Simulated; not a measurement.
Start from `C[CH](C)[InH2]` and change one element to get `BC(C)C`.

PBE0-D4/def2-TZVP geometries, multiplicity 1.

Elements past krypton have def2 core potentials.

```
                               property  `C[CH](C)[InH2]`
     LUMO energy (PBE0/def2-TZVPP) / eV             -1.57
     HOMO energy (PBE0/def2-TZVPP) / eV             -6.76
  HOMO–LUMO gap (B3LYP/def2-TZVPP) / eV              4.74
HOMO–LUMO gap (ωB97M-V/def2-TZVPP) / eV              8.74
    LUMO energy (B3LYP/def2-TZVPP) / eV             -1.86
    HOMO energy (B3LYP/def2-TZVPP) / eV             -6.59
```

What does the change do to each property? (An estimate is asked.)

The program gave:
```tsv
property	`BC(C)C`	shift
LUMO energy (PBE0/def2-TZVPP) / eV	-1.19	0.38
HOMO energy (PBE0/def2-TZVPP) / eV	-8.34	-1.58
HOMO–LUMO gap (B3LYP/def2-TZVPP) / eV	6.73	1.99
HOMO–LUMO gap (ωB97M-V/def2-TZVPP) / eV	11.32	2.58
LUMO energy (B3LYP/def2-TZVPP) / eV	-1.44	0.42
HOMO energy (B3LYP/def2-TZVPP) / eV	-8.17	-1.58
```

With PBE0 the HOMO falls by 1.58 eV and the LUMO rises by 0.38 eV, so the gap widens by about 1.96 eV. PBE moves the HOMO by -1.32 eV and ωB97M-V by -1.77 eV.

B3LYP here is the variant with VWN-RPA as its local correlation; programs differ in this.

Positive LUMOs are unbound, so they and the gaps depend on the basis.

Wall-clock times of runs on species here (13 atoms): PBE0-D4/def2-TZVPP single point (2 runs), 6 to 7 s each; B97M-V/def2-TZVPP single point (2 runs), 13 to 18 s each; wB97M-V/def2-TZVPP single point (2 runs), 21 to 24 s each; PBE0-D4/def2-TZVP relaxation (2 runs), 41 to 79 s each; PBE0-D4/def2-TZVP vibrational analysis (2 runs), 5.3 to 10 min each. They ran on 2 threads (processor not recorded). The program was a development build.
